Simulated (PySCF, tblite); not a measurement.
Task: Give a GFN2-xTB geometry of `C#C[P@](C(C)C)(C)=C`.

Result: 
```xyz
21
C7H13P angstrom
C      0.1519   -0.6909   -2.7808
C      0.4094   -0.3237   -1.6653
P      0.9170    0.2025   -0.0574
C      2.5234   -0.3126    0.1597
C      0.8877    2.0243   -0.1511
C     -0.6756   -0.1951    0.9062
C     -0.7869   -1.7146    0.9421
C     -1.9299    0.4462    0.3303
H     -0.0926   -1.0113   -3.7521
H      2.6054   -1.3964    0.2029
H      2.9596    0.1576    1.0398
H      0.8908    2.4398    0.8560
H      1.7926    2.3313   -0.6722
H      0.0104    2.3730   -0.6914
H     -0.5010    0.1736    1.9274
H      0.1421   -2.1523    1.3099
H     -1.6000   -2.0337    1.5921
H     -0.9699   -2.1010   -0.0604
H     -2.8117    0.0510    0.8331
H     -1.9195    1.5254    0.4635
H     -2.0125    0.2237   -0.7327
```

Orientation and origin are arbitrary. Atoms count from 1 in this order. The 3 C–C bonds span 1.202 Å (C1≡C2, drawn triple) to 1.524 Å (C6–C7, drawn single), a spread of 0.322 Å. The 4 C–P bonds span 1.701 Å (P3=C4, drawn double) to 1.903 Å (P3–C6, drawn single), a spread of 0.202 Å. Of the pairs four or more bonds apart, C2···H21 is among the closest relative to their van der Waals radii: 2.65 Å, 91 % of the sum of Bondi's values. P3 (phosphorus bonded to 4 C) has angles from 99.1° to 131.5°.

Bonds between heavy atoms (Å): C1≡C2 1.202, C2–P3 1.766, P3=C4 1.701, P3–C5 1.824, P3–C6 1.903, C6–C7 1.524, C6–C8 1.522.

Computed geometry: GFN2-xTB, gas phase.

Point group: C1 (no symmetry element, even within 0.4 Å). Its GFN2-xTB frequencies are all real (lowest 57 cm⁻¹). One conformer, not necessarily the lowest (C2–P3–C6–C7 69°). 3 starts were optimised and ended at 0.00, 1.34 and 1.78 kcal/mol (GFN2-xTB); the lowest of these is shown.

Cost: one of the runs behind this, the PBE0/pcSseg-1 NMR shielding run (21 atoms in its input), took 45 s (wall time) on one thread (processor not recorded).
